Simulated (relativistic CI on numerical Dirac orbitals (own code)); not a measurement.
# Line list: Forbidden lines, Lv42+

Method of calculation: Dirac-Coulomb-Breit CI, separate exchange-only KLI orbitals for each configuration, QED by a radiative potential, unscaled Slater integrals (own radial code, finite nucleus).

CI space (outside the closed core [Kr] 4d10 4f14): 5s2 5p6 5d6, 5s2 5p6 5d5 5f, 5s2 5p5 5d7, 5s2 5p6 5d5 5g, 5s2 5p6 5d5 6s, 5s2 5p5 5d6 5f, 5s 5p6 5d7, 5s2 5p6 5d4 5f 6s, 5s2 5p6 5d5 6p, 5s2 5p5 5d6 5g, 5s 5p6 5d6 5f, 5s2 5p6 5d4 6s 6p, 5s2 5p6 5d5 7s, 5s2 5p6 5d5 8s, 5s2 5p6 5d4 6s2, 5s2 5p6 5d3 5f 6s2, 5s2 5p6 5d3 5g 6s2, 5s2 5p5 5d4 5f 6s2, 5p6 5d8, 5p5 5d9, 5p5 5d8 5f. Double excitations out of closed p, d and f shells are left out; levels of such configurations are missing from the list, as are those of other unlisted configurations, and high levels can miss mixing partners. These lack a partner that the ground configuration has and come out too high: 5s2 5p5 5d6 5g.

| λ vac (nm) | Lower | Upper | Type | A (s⁻¹) | log gf |
| --- | --- | --- | --- | --- | --- |
| 23.369 | 5s2 5p6 5d6 3H_4 [18] | 5s2 5p6 5d6 1G_4 [31] | M1 | 1.32e+06 | -4.01 |
| 23.743 | 5s2 5p6 5d6 3G_5 [7] | 5s2 5p6 5d6 1G_4 [24] | M1 | 6.30e+05 | -4.32 |
| 23.862 | 5s2 5p6 5d6 3F_4 [1] | 5s2 5p6 5d6 3D_3 [10] | M1 | 3.00e+05 | -4.75 |
| 24.102 | 5s2 5p6 5d6 3H_5 [20] | 5s2 5p6 5d6 1G_4 [31] | M1 | 8.00e+05 | -4.20 |
| 24.447 | 5s2 5p6 5d6 5D_2 [16] | 5s2 5p6 5d6 3P_1 [30] | M1 | 3.00e+06 | -4.09 |
| 24.459 | 5s2 5p6 5d6 5D_3 [4] | 5s2 5p6 5d6 5D_3 [19] | M1 | 7.36e+05 | -4.34 |
| 24.558 | 5s2 5p6 5d6 5D_4 [5] | 5s2 5p6 5d6 5D_3 [19] | M1 | 6.36e+05 | -4.40 |
| 24.923 | 5s2 5p6 5d6 5D_4 [5] | 5s2 5p6 5d6 3H_4 [18] | M1 | 1.51e+06 | -3.90 |
| 25.036 | 5s2 5p6 5d6 3H_6 [8] | 5s2 5p6 5d6 1I_6 [21] | M1 | 4.60e+05 | -4.25 |
| 25.491 | 5s2 5p6 5d6 3F_4 [1] | 5s2 5p6 5d6 3G_5 [7] | M1 | 2.34e+05 | -4.60 |
| 25.584 | 5s2 5p6 5d6 3P_2 [2] | 5s2 5p6 5d6 3F_2 [9] | M1 | 6.67e+05 | -4.49 |
| 25.654 | 5s2 5p6 5d6 3G_5 [7] | 5s2 5p6 5d6 3H_5 [20] | M1 | 3.08e+05 | -4.48 |
| 25.745 | 5s2 5p6 5d6 3H_6 [8] | 5s2 5p6 5d6 3H_5 [20] | M1 | 6.04e+05 | -4.18 |
| 25.971 | 5s2 5p6 5d6 5D_3 [4] | 5s2 5p6 5d6 5D_2 [16] | M1 | 1.82e+06 | -4.04 |
| 26.117 | 5s2 5p6 5d6 3D_3 [10] | 5s2 5p6 5d6 3F_3 [22] | M1 | 4.96e+05 | -4.45 |
| 27.111 | 5s2 5p6 5d6 5D_1 [6] | 5s2 5p6 5d6 5D_2 [16] | M1 | 5.70e+05 | -4.50 |
| 27.185 | 5s2 5p6 5d6 3F_4 [1] | 5s2 5p6 5d6 5D_4 [5] | M1 | 1.06e+06 | -3.98 |
| 27.308 | 5s2 5p6 5d6 3F_4 [1] | 5s2 5p6 5d6 5D_3 [4] | M1 | 8.66e+05 | -4.17 |
| 27.876 | 5s2 5p6 5d6 3P_2 [2] | 5s2 5p6 5d6 5D_1 [6] | M1 | 1.24e+06 | -4.36 |
| 29.194 | 5s2 5p6 5d6 3P_2 [2] | 5s2 5p6 5d6 5D_3 [4] | M1 | 3.36e+05 | -4.52 |

Terms are leading LS components. Brackets give the number of a level in order of energy, since labels repeat. The list gives strong lines, with weight on those to low levels, among the lowest 400 of 10539 levels, so that lines to higher ones, which can be the strongest, are missing. Levels whose partners in the same complex of configurations lie outside the list can be far off, and so can their lines. Rates are taken at the computed energies, electric ones in the length gauge.

At this charge energies of transitions that change n are usually good to better than 1 %, and those within a shell (Δn = 0) to a few per cent.

LS names give the leading component of a level, which can be under half, so a name can repeat, a term be missing and a line seem to break the LS rules.

The run behind this needed 26 s of wall time on one thread of Arm Neoverse N1. The host was shared with other jobs, which can slow a run.
